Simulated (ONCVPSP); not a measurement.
## Pseudopotential generation for rhodium: ONCV, PBE, scalar-relativistic.

The input file (ONCVPSP 4.0.1):

```
# ATOM AND REFERENCE CONFIGURATION
# atsym  z   nc   nv     iexc    psfile
  Rh 45.00    8    1        4      upf
#
#   n    l    f
    1    0    2.00
    2    0    2.00
    2    1    6.00
    3    0    2.00
    3    1    6.00
    3    2   10.00
    4    0    2.00
    4    1    6.00
    4    2    9.00
#
# PSEUDOPOTENTIAL AND OPTIMIZATION
# lmax
    2
#
#   l,   rc,      ep,       ncon, nbas, qcut
    0    1.80    0.16    4    8    3.90
    1    1.75    0.09    3    6    4.40
    2    2.05    0.00    4    8    8.50
#
# LOCAL POTENTIAL
# lloc, lpopt,  rc(5),   dvloc0
    4    5    1.50    0.00
#
# VANDERBILT-KLEINMAN-BYLANDER PROJECTORs
# l, nproj, debl
    0    2    1.20
    1    2    0.70
    2    2    3.30
#
# MODEL CORE CHARGE
# icmod, fcfact, rcfact
    2    0.60    0.65
#
# LOG DERIVATIVE ANALYSIS
# epsh1, epsh2, depsh
   -2.00    5.00    0.02
#
# OUTPUT GRID
# rlmax, drl
    6.00    0.01
#
# TEST CONFIGURATIONS
# ncnf
    4
# nvcnf
#   n    l    f
    2
    4    2    8.00
    5    0    1.00
#
    1
    4    2    8.00
#
    1
    4    2    7.00
#
    2
    4    2    8.50
    5    0    0.50
#
```

Command:

```bash
oncvpsp.x < Rh.dat > Rh.out
```

The program printed (shortened: citation, most of the input echo, consistency checks and plot data are left out):

```
ONCVPSP  (Optimized Norm-Conservinng Vanderbilt PSeudopotential)
scalar-relativistic version 4.0.1

#   n    l    f        energy (Ha)
    1    0    2.00    -8.4655110E+02
    2    0    2.00    -1.2262577E+02
    2    1    6.00    -1.0988322E+02
    3    0    2.00    -2.1815365E+01
    3    1    6.00    -1.7626018E+01
    3    2   10.00    -1.0928029E+01
    4    0    2.00    -2.9183173E+00
    4    1    6.00    -1.7437842E+00
    4    2    9.00    -1.3206265E-01

Reference configufation results
  iterations    33
  all-electron total energy (Ha)   -4.78414921D+03

Begin loop to  construct optimized pseudo wave functions
and semi-local pseudopoentials for all angular momenta

   Wellstate for l =  0  n =  6
     eigenvalue =   0.1600
     asymptotic potential =   0.6600
     half-point radius = 10.5294

   Wellstate for l =  0  n =  6
     eigenvalue =   1.3600
     asymptotic potential =   1.8600
     half-point radius =  3.5569

Calculating optimized projector #   1

 for l=   0

    Fraction of norm inside rc  0.037107
    Optimizing pswf for qcut=   3.89 a_B^-1,  ecut=   7.57 Ha

optimize: ERROR ps0norm > uunorm, code will stop
```

The run stopped because the continuity conditions at rc already need more norm inside rc than the all-electron wave has, so norm conservation cannot be met.

The run took about 0.55 s on one core of a shared server CPU.
